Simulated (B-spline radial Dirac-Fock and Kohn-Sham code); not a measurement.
## Magnetic form factor of the 5d shell of Cm²²⁺

System: Cm²²⁺, configuration 1s2 2s2 2p6 3s2 3p6 3d10 4s2 4p6 4d10 4f14 5s2 5p6 5d6.

The run's input, task.json:

```json
{"items": [{
  "Z": 96,
  "q": 22,
  "cfg": [[1, 0, 2], [2, 0, 2], [2, 1, 6], [3, 0, 2], [3, 1, 6], [3, 2, 10], [4, 0, 2], [4, 1, 6], [4, 2, 10], [4, 3, 14], [5, 0, 2], [5, 1, 6], [5, 2, 6]],
  "A": 247,
  "rrms": 5.8153,
  "do": ["scatter"],
  "s": [0.0, 0.05, 0.1, 0.15, 0.2, 0.25, 0.3, 0.35, 0.4, 0.45, 0.5, 0.6, 0.7, 0.8, 0.9, 1.0, 1.1, 1.2, 1.4, 1.6, 1.8, 2.0, 2.5, 3.0, 3.5, 4.0, 5.0, 6.0],
  "pz": [0, 0.1, 0.14, 0.19, 0.26, 0.36, 0.5, 0.7, 0.96, 1.3, 1.8, 2.5, 3.5, 4.9, 6.7, 9.3, 13.0, 18.0, 24.0, 34.0, 47.0],
  "hv_scatter": [2000, 5000, 10000, 17479.3, 20000, 30000, 500000, 1000000]
}]}
```

Launch: `python xray_run.py task.json out`

Level of theory: Dirac-Fock orbitals of the configuration average with a finite nucleus; a B-spline atomic structure program. ⟨j_K⟩ is the integral of the 5d radial density with the spherical Bessel function j_K(4πsr), s = sin θ/λ.

```
s (Å⁻¹)     ⟨j0⟩     ⟨j2⟩    ⟨j4⟩
      0   1.0000   0.0000  0.0000
   0.05   0.9891   0.0043  0.0000
    0.1   0.9571   0.0170  0.0001
   0.15   0.9057   0.0371  0.0005
    0.2   0.8375   0.0629  0.0015
   0.25   0.7562   0.0927  0.0035
    0.3   0.6657   0.1242  0.0068
   0.35   0.5702   0.1552  0.0118
    0.4   0.4738   0.1837  0.0185
   0.45   0.3803   0.2080  0.0272
    0.5   0.2929   0.2266  0.0375
    0.6   0.1459   0.2439  0.0620
    0.7   0.0437   0.2344  0.0882
    0.8  -0.0135   0.2033  0.1115
    0.9  -0.0338   0.1591  0.1278
      1  -0.0289   0.1113  0.1347
    1.1  -0.0104   0.0674  0.1317
    1.2   0.0119   0.0322  0.1203
    1.4   0.0455  -0.0060  0.0823
    1.6   0.0530  -0.0096  0.0419
```

Radial moments of the shell: ⟨r²⟩ = 0.5927, ⟨r⁴⟩ = 0.4922, ⟨r⁶⟩ = 0.5279 in powers of bohr.

Values without a named source are computed, but for edge energies of neutral atoms, which are taken from tables.
